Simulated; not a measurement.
Input (CCSD(T)/def2-TZVPPD):
A basis named .json is the Basis Set Exchange file of that set.

Input:
```yaml
crystal:
  periodic: [false, false, false]
  atoms:
    - {symbol: W, position_ang: [0.03026373, -0.01216340, -0.00744043]}
    - {symbol: H, position_ang: [-1.12666800, 0.03357303, 1.19298235]}
    - {symbol: H, position_ang: [-0.82709561, 1.40802932, 0.16456333]}
    - {symbol: H, position_ang: [-0.21943787, -0.99244252, -1.39029555]}
    - {symbol: H, position_ang: [-1.56543162, -0.02719069, -0.49234066]}
    - {symbol: H, position_ang: [0.50294838, -0.89240032, 1.38444265]}
    - {symbol: H, position_ang: [0.99616834, 1.37052278, -0.30876010]}
basis:
  gaussian:
    orbitals: def2-TZVPPD.json
total_charge: -1
magnetization: {spin_polarized: true, initial_magnetization: 1}
correlation: {method: ccsd_t, electrons: outside_noble_gas}
```

Output:

```
Functional definition: HF
integrals: 0.72 GiB planned
912 factors; integrals over basis functions are off by at most 1.8e-3 eV
mean field: 0.44 GiB planned
mean field evaluation 1: about -1894.6987 eV, gradient 2.3e1 eV
mean field evaluation 2: about -1894.7065 eV, gradient 2.3e1 eV
mean field evaluation 4: about -1897.5782 eV, gradient 2.1e0 eV
mean field evaluation 8: about -1897.6641 eV, gradient 2.7e-1 eV
mean field evaluation 16: about -1897.6658 eV, gradient 6.1e-1 eV
mean field evaluation 32: about -1897.7489 eV, gradient 6.3e-2 eV
mean field evaluation 64: about -1897.5707 eV, gradient 2.1e0 eV
mean field evaluation 96: about -1897.6708 eV, gradient 1.7e-1 eV
mean field evaluation 128: about -1897.6701 eV, gradient 1.1e-1 eV
mean field evaluation 160: about -1897.7490 eV, gradient 2.9e-3 eV
mean field evaluation 192: about -1897.7488 eV, gradient 1.9e-1 eV
mean field evaluation 224: about -1897.6786 eV, gradient 3.2e-1 eV
mean field evaluation 256: about -1897.6700 eV, gradient 5.3e-2 eV
mean field evaluation 288: about -1897.7490 eV, gradient 1.4e-6 eV
mean field evaluation 320: about -1897.6677 eV, gradient 1.2e-3 eV
mean field evaluation 352: about -1894.9577 eV, gradient 9.4e0 eV
mean field evaluation 384: about -1891.2683 eV, gradient 4.1e0 eV
mean field evaluation 416: about -1894.2896 eV, gradient 2.9e-1 eV
mean field evaluation 448: about -1894.5504 eV, gradient 2.6e-4 eV
mean field evaluation 480: about -1894.5504 eV, gradient 2.4e-3 eV
mean field evaluation 512: about -1894.3383 eV, gradient 2.4e-1 eV
mean field evaluation 544: about -1894.2565 eV, gradient 4.3e-2 eV
mean field evaluation 576: about -1897.7478 eV, gradient 1.3e-1 eV
mean field evaluation 608: about -1897.6658 eV, gradient 2.6e-2 eV
mean field evaluation 640: about -1897.7307 eV, gradient 1.7e-1 eV
mean field evaluation 672: about -1895.0058 eV, gradient 2.6e-3 eV
mean field evaluation 704: about -1895.0058 eV, gradient 9.1e-4 eV
mean field evaluation 736: about -1895.0435 eV, gradient 1.8e-3 eV
mean field evaluation 768: about -1894.1123 eV, gradient 3.4e0 eV
mean field evaluation 800: about -1894.2440 eV, gradient 1.7e0 eV
mean field evaluation 832: about -1894.3300 eV, gradient 3.6e-1 eV
mean field evaluation 864: about -1895.4522 eV, gradient 4.5e0 eV
mean field evaluation 896: about -1894.2611 eV, gradient 8.2e-4 eV
mean field evaluation 928: about -1894.2508 eV, gradient 6.2e0 eV
mean field evaluation 960: about -1894.5082 eV, gradient 6.4e-1 eV
mean field evaluation 992: about -1894.4527 eV, gradient 3.8e-1 eV
mean field evaluation 1024: about -1897.6340 eV, gradient 1.4e0 eV
mean field evaluation 1056: about -1897.6761 eV, gradient 4.0e-2 eV
mean field evaluation 1088: about -1897.7174 eV, gradient 1.7e-1 eV
mean field evaluation 1120: about -1893.6656 eV, gradient 5.0e0 eV
mean field evaluation 1152: about -1894.7337 eV, gradient 3.2e0 eV
mean field evaluation 1184: about -1893.2653 eV, gradient 3.2e0 eV
mean field evaluation 1216: about -1894.3420 eV, gradient 7.6e-4 eV
mean field evaluation 1248: about -1894.3157 eV, gradient 8.3e-1 eV
mean field evaluation 1280: about -1894.5503 eV, gradient 5.4e-2 eV
mean field evaluation 1312: about -1894.3876 eV, gradient 8.1e-4 eV
mean field evaluation 1344: about -1897.6677 eV, gradient 8.0e-6 eV
mean field -1897.74900042 eV, -69.7409894248 hartree, gradient 1.4e-6 eV, S^2 0.769734; 26 other end points of the search recorded, 0 dependent functions left out
determinant -1897.74900042 eV, -69.7409894248 hartree, with singles and doubles -1907.36431394 eV, -70.0943456792 hartree
determinant -1897.66770734 eV, -69.7380019594 hartree, with singles and doubles -1907.32582028 eV, -70.0929310635 hartree
determinant -1895.04347128 eV, -69.6415630629 hartree, with singles and doubles -1904.55729604 eV, -69.9911896741 hartree
determinant -1895.00580767 eV, -69.6401789507 hartree, with singles and doubles -1904.45667635 eV, -69.9874919688 hartree
determinant -1895.00577120 eV, -69.6401776107 hartree, with singles and doubles -1904.52825523 eV, -69.9901224439 hartree
determinant -1894.55036459 eV, -69.6234417263 hartree, with singles and doubles -1903.61072489 eV, -69.9564038261 hartree
determinant -1894.46660836 eV, -69.6203637417 hartree, with singles and doubles -1903.63845547 eV, -69.9574229060 hartree
determinant -1894.45324810 eV, -69.6198727613 hartree, with singles and doubles -1903.62142024 eV, -69.9567968728 hartree
determinant -1894.38759431 eV, -69.6174600288 hartree, with singles and doubles -1903.55858520 eV, -69.9544877278 hartree
determinant -1894.35330074 eV, -69.6161997632 hartree, with singles and doubles -1903.59247566 eV, -69.9557331793 hartree
determinant -1894.34198129 eV, -69.6157837814 hartree, with singles and doubles -1903.63741083 eV, -69.9573845161 hartree
determinant -1894.30997500 eV, -69.6146075718 hartree, with singles and doubles -1903.54381149 eV, -69.9539448038 hartree
determinant -1894.28354492 eV, -69.6136362844 hartree, with singles and doubles -1903.62379144 eV, -69.9568840130 hartree
determinant -1894.26109249 eV, -69.6128111726 hartree, with singles and doubles -1903.60215146 eV, -69.9560887581 hartree
determinant -1894.25678110 eV, -69.6126527320 hartree, with singles and doubles -1903.50926494 eV, -69.9526752417 hartree
determinant -1897.74900042 eV, -69.7409894248 hartree, with singles and doubles -1907.12998530 eV, -70.0857342605 hartree
determinant -1897.66770734 eV, -69.7380019594 hartree, with singles and doubles -1907.09378357 eV, -70.0844038715 hartree
4 core orbitals not correlated
reference -1897.74900042 eV, -69.7409894248 hartree; 7, 6 occupied and 150, 151 virtual orbitals, 912 factors
second order -8.88491611 eV of doubles, -0.00000000 eV of singles
coupled cluster: 1.80 GiB planned
cycle   1  -9.38098574 eV  change   -8.6e-7 eV  update   3.2e-6
perturbative correction -0.48479323 eV, -0.0178158226 hartree
Total energy: -1907.61477939 eV, -70.1035501147 hartree
```
